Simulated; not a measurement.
```yaml
crystal:
  periodic: [false, false, false]
  atoms:
    - {symbol: N, position_ang: [-0.336382, 1.243721, 0.261889]}
    - {symbol: Ge, position_ang: [0.451301, -0.403446, -0.234399]}
    - {symbol: Br, position_ang: [0.918804, -1.498839, 1.784072]}
    - {symbol: Br, position_ang: [-0.988283, -1.777201, -1.417415]}
    - {symbol: H, position_ang: [-1.006438, 1.024460, 0.989324]}
    - {symbol: H, position_ang: [-0.699783, 1.614989, -0.537255]}
    - {symbol: H, position_ang: [1.682526, -0.258766, -1.005513]}
basis:
  gaussian: {orbitals: "6-31G*"}
hamiltonian: {xc: {name: B97M-V}}
scf: {lower_state_search: off}
scf: {max_iter: 3}
output: {forces: true}
```

```sh
$ dft run in.yaml --threads 4 --pin off --events-out ev --progress --plain --max-ram 10444MiB
```

Problem. How does the program answer? (An estimate is asked.)

Solution. The program gave: The input was rejected before any iteration.
```
Error: YAML parse error: error: line 15 column 1: duplicate mapping key: scf, set DuplicateKeyPolicy in Options if acceptable
13 | hamiltonian: {xc: {name: B97M-V}}
14 | scf: {lower_state_search: off}
15 | scf: {max_iter: 3}
16 | output: {forces: true}
```
